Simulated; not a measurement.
Consider the redistribution: `S[SiH2][SiH2]CCl` + `CBP` → `P[SiH2]CCl` + `CB[SiH2]S`.

Isolated molecules relaxed with PBE0-D4/def2-TZVP; ΔE leaves out vibrations. CBS: MP2 limit from def2 TZ/QZ plus the TZ coupled-cluster correction, frozen cores. DFT in def2-TZVPP. Each species was taken in one conformer, which may not be the lowest.

`S[SiH2][SiH2]CCl`:

Z-matrix (Å, degrees):
```
Si
Si 1 2.344
S 1 2.144 2 109.7
H 1 1.486 2 111.7 3 115.4
H 1 1.490 2 111.0 3 -123.9
C 2 1.889 1 111.3 3 175.7
H 2 1.485 1 109.6 3 -63.2
H 2 1.488 1 108.5 3 56.0
H 3 1.344 1 94.8 2 -53.2
Cl 6 1.786 2 110.2 1 -179.0
H 6 1.090 2 111.7 1 -59.7
H 6 1.091 2 111.6 1 61.7
```

`CBP`:

Z-matrix (Å, degrees):
```
C
B 1 1.557
H 1 1.099 2 107.6
H 1 1.096 2 111.1 3 114.2
H 1 1.091 2 115.8 3 -120.8
P 2 1.878 1 123.4 3 122.1
H 2 1.199 1 119.8 3 -65.0
H 6 1.412 2 102.8 1 -143.4
H 6 1.413 2 102.8 1 -40.8
```

`P[SiH2]CCl`:

Cartesian coordinates in Å:
```
P 0.207 1.886 -1.074
Si -0.405 -0.256 -0.781
C -0.045 -0.943 0.941
Cl 1.707 -0.909 1.274
H 1.460 1.696 -0.433
H -0.440 2.318 0.117
H 0.303 -1.095 -1.780
H -1.874 -0.355 -1.008
H -0.540 -0.362 1.720
H -0.373 -1.981 1.025
```

`CB[SiH2]S`:

```xyz
11

C    -1.564   -0.801    0.413
B    -0.040   -1.027    0.271
Si    1.278    0.411   -0.239
S     0.213    2.261   -0.483
H    -2.064   -1.486    1.101
H    -1.946   -1.061   -0.591
H    -1.883    0.226    0.599
H     0.404   -2.134    0.407
H     1.993    0.058   -1.500
H     2.321    0.551    0.819
H     1.289    3.000   -0.798
```

```csv
level,ΔE (kJ/mol)
PBE-D4,26.5
PBE0,25.6
SCS-MP2/def2-TZVPP,20.4
MP2/CBS(def2),20.3
```

What does CCSD(T)/CBS give? (An estimate is asked.)

The calculation gave: +21.0 kJ/mol. The listed levels differ from it by 5.5, 4.6, -0.6, -0.7 kJ/mol.

Largest T1 diagnostic among the species: 0.015.

The D4 term adds −3.0 kJ/mol with B3LYP and −1.6 kJ/mol with PBE0; it sums over pairs of atoms, weighted by their polarisabilities, and B3LYP, whose exchange is more repulsive, gets the larger term.

B3LYP here is the variant with VWN-RPA as its local correlation; programs differ in this.

CCSD(T)/CBS has its own doubt, a few kJ/mol and more with outer-core shells, so smaller differences from it don't rank the levels.

Wall-clock times of runs on species here (9 to 12 atoms): PBE-D4/def2-TZVPP single point (4 runs), 2.5 to 4.2 s each on 2 to 4 threads; PBE0-D4/def2-TZVPP single point (4 runs), 2.2 to 5 s each on 2 to 4 threads; PBE0-D4/def2-TZVP relaxation (4 runs), 19 to 44 s each on 2 to 4 threads; PBE0-D4/def2-TZVP vibrational analysis (3 runs), 62 s to 3.4 min each on 2 threads; CCSD(T)/def2-TZVPP single point (4 runs), 20 s to 7 min each on 2 to 4 threads. They ran on various Arm Neoverse and Intel Xeon processors. The hosts were shared, so the times are rough. The program was a development build.
